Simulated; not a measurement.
A geometry optimisation was started from the structure below. [HfCl3(OSiH3)]+ (intended: bonds 3 Cl–Hf, 1 Hf–O, 3 H–Si, 1 O–Si), bond Si6-H9 stretched by 1.4 A.

```xyz
9

Hf     0.3297     0.5127     1.3798
Cl     2.1086     1.5823     2.2493
Cl    -0.7726    -0.3611     3.1308
Cl    -1.0275     2.0693     0.4987
O      0.6456    -0.7057     0.0196
Si    -0.1611    -1.0074    -1.3593
H     -1.5200    -1.4493    -0.9936
H      0.6026    -2.0579    -2.0274
H     -0.2052     1.4171    -2.8982
```
Charge +1, spin multiplicity 2.

Method: B3LYP (VWN5)/def2-TZVP with def2 ECPs, unrestricted as run.

After 32 energy evaluations the energy has fallen by 230.9 kJ/mol and the stretched hydrogen has returned to silicon, restoring the intended bonding. Against the start: The bent Hf–O–Si unit becomes nearly linear, so the Hf1–Si6 contact across the oxygen (3.17 → 3.65 Å) no longer falls within the distance criterion for a bond. Newly counted as bonds: Si6–H9 (2.87 → 1.55 Å). The end point (Cs): minimum.

Final geometry:
```xyz
9

Hf     0.1572     0.9059     1.5234
Cl     2.3785     1.5207     1.7592
Cl    -0.5209    -0.7013     3.0946
Cl    -1.2677     2.7299     1.4231
O     -0.0377    -0.1569    -0.1709
Si    -0.1877    -1.0094    -1.5688
H     -1.6001    -1.3012    -1.8798
H      0.8021    -2.1002    -1.6509
H      0.2763     0.1125    -2.5301
```

At the end point <S²> = 0.76. Spin–orbit coupling is left out, which matters for heavy atoms. The multiplicity was held at 2; other spin states were not compared, and one may lie lower. Bonds are judged by distance (1.2 times the sum of covalent radii, 1.32 for bridging hydrogen, 1.5 where pieces are held stiffly; atoms across a flat four-ring of two O, N, S or halogen bridges, and doubly bridged s-block atoms, are not joined).
